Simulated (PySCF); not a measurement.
Two species compared at the same levels of theory.

First species: C4H9NO2.
InChI=1S/C4H9NO2/c1-4(2,3)5(6)7/h1-3H3

Second species: C₃H₅ClO₂.
InChI=1S/C3H5ClO2/c4-1-2-6-3-5/h3H,1-2H2

Levels: B3LYP/def2-SVPD for dipole moment, HOMO energy, LUMO energy, HOMO–LUMO gap, static isotropic polarisability and electronic spatial extent ⟨r²⟩ about the centre of nuclear charge; TDDFT B3LYP/def2-SVPD for lowest singlet excitation; TDA B3LYP/def2-SVPD for lowest triplet excitation (Tamm–Dancoff); GFN2-xTB for rotational constant A and rotational constant C. Geometries: GFN2-xTB. Each species is one conformer at its optimised geometry, gas phase, non-relativistic unless stated; the electronic structure was computed with PySCF and density fitting.

Dipoles, sizes and rotational constants follow the conformer. The torsions of the flexible species, by atom-mapped SMILES:
- `[CH3:1][C:2]([CH3:3])([CH3:4])[N+:5](=[O:6])[O-:7]`: C1–C2–N5–O6 120°
- `[O:1]=[CH:2][O:3][CH2:4][CH2:5][Cl:6]`: O1–C2–O3–C4 -1°, C2–O3–C4–C5 77°, O3–C4–C5–Cl6 172°

```tsv
property	column X	column Y
dipole moment	2.11 D	3.82 D
HOMO energy	-8.43 eV	-8.31 eV
LUMO energy	-0.69 eV	-2.08 eV
HOMO–LUMO gap	7.74 eV	6.23 eV
lowest singlet excitation	5.88 eV	4.28 eV
lowest triplet excitation (Tamm–Dancoff)	5.33 eV	3.74 eV
static isotropic polarisability	59.0 au	65.4 au
electronic spatial extent ⟨r²⟩ about the centre of nuclear charge	919 bohr²	705 bohr²
rotational constant A	8.357 GHz	3.416 GHz
rotational constant C	1.173 GHz	2.173 GHz
```

Question: Which column belongs to which species?

Answer: Column X is the second species and column Y the first. The first has 16 atoms and 56 electrons, the second 11 and 56.

Question: How does each property change from the first species to the second?

Answer: dipole moment -1.71 D; HOMO energy -0.12 eV; LUMO energy +1.39 eV; HOMO–LUMO gap +1.51 eV; lowest singlet excitation +1.60 eV; lowest triplet excitation (Tamm–Dancoff) +1.59 eV; static isotropic polarisability -6.4 au; electronic spatial extent ⟨r²⟩ about the centre of nuclear charge +214 bohr²; rotational constant A +4.941 GHz; rotational constant C -1.000 GHz.

On the first: The vertical singlet–triplet gap S1 − T1 is 0.54 eV (TDDFT singlet less Tamm–Dancoff triplet; S1: HOMO→LUMO, weight 0.99; T1: HOMO→LUMO, weight 0.99). The principal polarisabilities are 59.2, 66.5 and 70.4 au; their mean is the isotropic value.

On the second: The vertical singlet–triplet gap S1 − T1 is 0.55 eV (TDDFT singlet less Tamm–Dancoff triplet; S1: HOMO→LUMO, weight 0.65; T1: HOMO→LUMO, weight 0.62). The polarisability is 8.74 Å³ as a volume (1 au = 0.148185 Å³), or 1.05 au for each of the 56 electrons.

Of two timed runs behind this (TDDFT B3LYP/def2-SVPD; inputs of 11 to 16 atoms), the shorter took 24 s of wall time and the longer 34 s, on one thread (processor not recorded).
